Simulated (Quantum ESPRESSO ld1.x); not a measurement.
Values are calculated unless marked as measured or tabulated.
All-electron atom: the californium ion Cf41+ in [Kr] 4d10 4f11. Code: ld1.x of Quantum ESPRESSO 7.5. Model: scalar-relativistic Kohn-Sham, revPBE, spin-unpolarised, spherical densities, point nucleus.

Normalised radial functions P(r) = r R(r), r in bohr:

```
   r/bohr * 3p, o 5p (the largest magnitude, 2.95, reaches the edge; | marks zero, & curves that meet)
 0.001857                             o*
  0.00211                             o*
 0.002418                             o*
 0.002748                             o*
 0.003123                             o*
 0.003549                             |o*
 0.004034                             |o*
 0.004585                             |o *
 0.005211                             |o *
 0.005923                             |o  *
 0.006785                             |o  *
 0.007712                             | o  *
 0.008765                             | o   *
 0.009962                             | o    *
  0.01132                             |  o     *
  0.01287                             |  o      *
  0.01463                             |   o      *
  0.01662                             |   o        *
  0.01904                             |    o        *
  0.02165                             |    o         *
   0.0246                             |    o          *
  0.02796                             |    o          *
  0.03178                             |    o          *
  0.03612                             |   o          *
  0.04105                             |  o         *
  0.04666                             | o      *
  0.05345                             o    *
  0.06075                           o*|
  0.06905                      *  o   |
  0.07848                *       o    |
  0.08919          *           o      |
   0.1014      *               o      |
   0.1152   *                   o     |
   0.1309  *                      o   |
     0.15    *                       o|
   0.1705       *                     |  o
   0.1938           *                 |      o
   0.2203                *            |        o
   0.2503                    *        |         o
   0.2845                        *    |       o
   0.3234                          *  |   o
   0.3675                           o*|
   0.4211                     o      *|
   0.4786                o            *
   0.5439              o              *
   0.6182              o              *
   0.7026                 o           *
   0.7985                    o        *
   0.9076                        o    *
    1.032                          o  *
    1.182                            o*
    1.343                             &
    1.527                             &
    1.735                             &
```

3p: eigenvalue -6857.9 eV, 1 radial node at r = 0.0595 bohr, <r> = 0.140 bohr, 90 % of the charge inside 0.209 bohr. 5p (empty): eigenvalue -1470.1 eV, 3 radial nodes at r = 0.0546, 0.154, 0.352 bohr, <r> = 0.563 bohr, 90 % of the charge inside 0.784 bohr.

Run time: the calculation behind this needed 0.75 s of wall time on one thread of Intel Xeon at 2.6 GHz. The host was shared with other jobs.
